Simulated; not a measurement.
Isolated molecules relaxed with PBE0-D4/def2-TZVP; ΔE leaves out vibrations. CCSD(T)/CBS adds triple-zeta CCSD(T) − MP2 to the extrapolated MP2 energy (def2 sets, frozen cores). Functionals use def2-TZVPP. B3LYP here is the variant with VWN-RPA as its local correlation; programs differ in this. For Ge outer-core shells are correlated without core-valence functions, which leaves a few kJ/mol of doubt a bond. Scalar relativity is left out up to krypton. One conformer a species, not always the lowest.

Reaction (redistribution): `[F][Ge]([F])([SH])[Cl]` + `C[Si](Cl)(Cl)C#N` → `N#[C][Ge]([F])([F])[Cl]` + `C[Si](S)(Cl)Cl`

```csv
level,ΔE (kJ/mol),difference from CCSD(T)/CBS
B3LYP-D4,30.5,5.1
BHLYP-D4,29.3,3.9
B2PLYP,28.4,3.0
B3LYP,32.5,7.1
r2SCANh,29.1,3.7
LC-ωPBE,25.0,-0.4
HF/def2-SVP,29.7,4.3
CCSD(T)/def2-SVP,26.5,1.1
CCSD/def2-TZVPP,23.1,-2.3
HF/CBS(def2),28.8,3.4
CCSD(T)/CBS,25.4,0
```

Largest T1 diagnostic among the species: 0.013.

Leaving LDA and LC-ωPBE aside and taking each functional with its dispersion term where it has one, the values, not all of them listed here, spread over 6.8 kJ/mol, from PBE-QIDH to BLYP-D4. In def2-TZVPP, CCSD(T) changes the Hartree–Fock value by −5.6 kJ/mol (the triples alone add −0.4 kJ/mol) and MP2 changes it by −6.3 kJ/mol.

CCSD(T)/CBS has its own doubt, a few kJ/mol and more with outer-core shells, so smaller differences from it don't rank the levels.

Wall times of runs on species here (6 to 9 atoms): BLYP-D4/def2-TZVPP single point (4 runs), 0.9 to 3.1 s each on 2 to 4 threads; PBE0-D4/def2-TZVP vibrational analysis (4 runs), 49 s to 2.3 min each on 2 to 4 threads, plus one NVIDIA H100 GPU for one of the runs. They ran on various AMD EPYC, Arm Neoverse and Intel Xeon processors (where recorded). Some hosts and some GPUs were shared, so the times are rough. The program was a development build.
